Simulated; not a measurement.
# A saddle search, step by step

C3H16AlNSi2, closed shell, PBE0-D4/def2-TZVP. Settings; a guess of the unstable mode was typed too, and convergence needs a confirmed negative curvature besides the force tolerance:

```yaml
hamiltonian: {xc: pbe0, dispersion: d4}
saddle:
  f_tol: 0.1
  max_steps: 40
```

Start:

```tsv
atom	x (Å)	y (Å)	z (Å)
Al1	-0.3308	-0.7807	0.1317
C2	1.5582	-0.9601	0.9035
C3	-0.5643	-1.8118	-1.5278
C4	-1.6291	-0.9540	1.6054
H5	1.0335	0.2178	0.2908
N6	0.2740	1.0441	-0.2306
Si7	0.6149	1.4524	-1.8525
Si8	-0.3396	2.3361	0.9677
H9	2.3565	-1.1713	0.2238
H10	1.8946	-0.6073	1.8685
H11	1.4827	-2.1316	1.0318
H12	0.4766	-1.7635	-2.1493
H13	-1.4132	-1.5975	-2.1358
H14	-0.7107	-2.9774	-1.3699
H15	-2.6128	-0.5655	1.2930
H16	-1.8415	-2.0036	1.7821
H17	-1.2783	-0.4193	2.5148
H18	1.6359	0.5497	-2.3668
H19	-0.4685	1.3479	-2.6956
H20	1.2236	2.7686	-1.9100
H21	0.3416	3.5749	0.5604
H22	-1.8613	2.4541	0.7874
H23	0.0420	1.8697	2.1849
```

```
step  energy less the last (meV)  largest force component (eV/Å)
   1                      1372.9                           4.297
   2                       365.5                           2.813
   3                       100.6                           1.479
   4                        16.4                           0.439
   5                         7.5                           0.164
   6                         3.2                           0.153
   7                         2.2                           0.120
   8                         1.1                           0.048
   9                         0.3                           0.015
  10                         0.1                           0.006
  11                         0.1                           0.005
  12                         0.0                           0.014
```

Step 3, positions (Å) and forces (eV/Å):

```json
{"atom": "Al1", "x": "-0.338", "y": "-0.812", "z": "0.126", "Fx": "-0.648", "Fy": "-0.356", "Fz": "-0.169"}
{"atom": "C2", "x": "1.600", "y": "-1.035", "z": "0.865", "Fx": "0.627", "Fy": "-0.277", "Fz": "0.015"}
{"atom": "C3", "x": "-0.509", "y": "-1.851", "z": "-1.535", "Fx": "-0.352", "Fy": "0.279", "Fz": "0.126"}
{"atom": "C4", "x": "-1.651", "y": "-0.945", "z": "1.583", "Fx": "0.054", "Fy": "-0.044", "Fz": "-0.003"}
{"atom": "H5", "x": "1.058", "y": "0.216", "z": "0.325", "Fx": "0.146", "Fy": "0.287", "Fz": "-0.115"}
{"atom": "N6", "x": "0.242", "y": "1.028", "z": "-0.227", "Fx": "-0.367", "Fy": "0.728", "Fz": "0.946"}
{"atom": "Si7", "x": "0.637", "y": "1.434", "z": "-1.863", "Fx": "0.579", "Fy": "0.097", "Fz": "0.100"}
{"atom": "Si8", "x": "-0.332", "y": "2.291", "z": "0.915", "Fx": "-0.083", "Fy": "-0.526", "Fz": "-1.479"}
{"atom": "H9", "x": "2.478", "y": "-1.082", "z": "0.190", "Fx": "-0.431", "Fy": "-0.101", "Fz": "0.307"}
{"atom": "H10", "x": "1.925", "y": "-0.618", "z": "1.824", "Fx": "-0.047", "Fy": "-0.083", "Fz": "-0.033"}
{"atom": "H11", "x": "1.301", "y": "-2.086", "z": "1.078", "Fx": "0.200", "Fy": "0.339", "Fz": "-0.084"}
{"atom": "H12", "x": "0.367", "y": "-1.774", "z": "-2.163", "Fx": "0.421", "Fy": "0.040", "Fz": "-0.250"}
{"atom": "H13", "x": "-1.362", "y": "-1.555", "z": "-2.161", "Fx": "0.040", "Fy": "-0.033", "Fz": "0.173"}
{"atom": "H14", "x": "-0.631", "y": "-2.907", "z": "-1.305", "Fx": "-0.088", "Fy": "-0.250", "Fz": "0.060"}
{"atom": "H15", "x": "-2.620", "y": "-0.519", "z": "1.302", "Fx": "0.015", "Fy": "-0.051", "Fz": "-0.003"}
{"atom": "H16", "x": "-1.820", "y": "-2.001", "z": "1.826", "Fx": "-0.046", "Fy": "0.052", "Fz": "-0.054"}
{"atom": "H17", "x": "-1.345", "y": "-0.464", "z": "2.517", "Fx": "0.037", "Fy": "0.053", "Fz": "-0.018"}
{"atom": "H18", "x": "1.667", "y": "0.492", "z": "-2.356", "Fx": "0.072", "Fy": "-0.083", "Fz": "-0.013"}
{"atom": "H19", "x": "-0.517", "y": "1.363", "z": "-2.738", "Fx": "-0.567", "Fy": "-0.035", "Fz": "-0.385"}
{"atom": "H20", "x": "1.192", "y": "2.806", "z": "-1.926", "Fx": "0.030", "Fy": "0.136", "Fz": "0.002"}
{"atom": "H21", "x": "0.325", "y": "3.577", "z": "0.581", "Fx": "0.020", "Fy": "0.046", "Fz": "0.026"}
{"atom": "H22", "x": "-1.814", "y": "2.458", "z": "0.813", "Fx": "0.185", "Fy": "-0.014", "Fz": "0.032"}
{"atom": "H23", "x": "0.032", "y": "1.856", "z": "2.238", "Fx": "0.202", "Fy": "-0.205", "Fz": "0.819"}
```

Last step (12):

```csv
atom,x (Å),y (Å),z (Å)
Al1,-0.3568,-0.8331,0.1121
C2,1.6307,-1.0162,0.8775
C3,-0.5398,-1.8589,-1.5435
C4,-1.6553,-0.9490,1.5708
H5,1.0725,0.2252,0.3158
N6,0.2340,1.0355,-0.2224
Si7,0.6638,1.4495,-1.8634
Si8,-0.3285,2.2571,0.8913
H9,2.5043,-1.0855,0.2252
H10,1.9318,-0.6028,1.8429
H11,1.3394,-2.0579,1.0860
H12,0.3182,-1.7681,-2.2156
H13,-1.4291,-1.5556,-2.1062
H14,-0.6603,-2.9243,-1.3184
H15,-2.6342,-0.5615,1.2685
H16,-1.8083,-1.9951,1.8593
H17,-1.3543,-0.4080,2.4725
H18,1.7090,0.5008,-2.3261
H19,-0.5094,1.3599,-2.7705
H20,1.2014,2.8345,-1.9136
H21,0.3098,3.5626,0.5781
H22,-1.8038,2.4180,0.8197
H23,0.0489,1.8447,2.2674
```

The run took 110 s on 4 CPU threads of an AMD EPYC 7R13 and a share of one NVIDIA H100 (shared host), with 1.3 GiB of host memory at its peak.
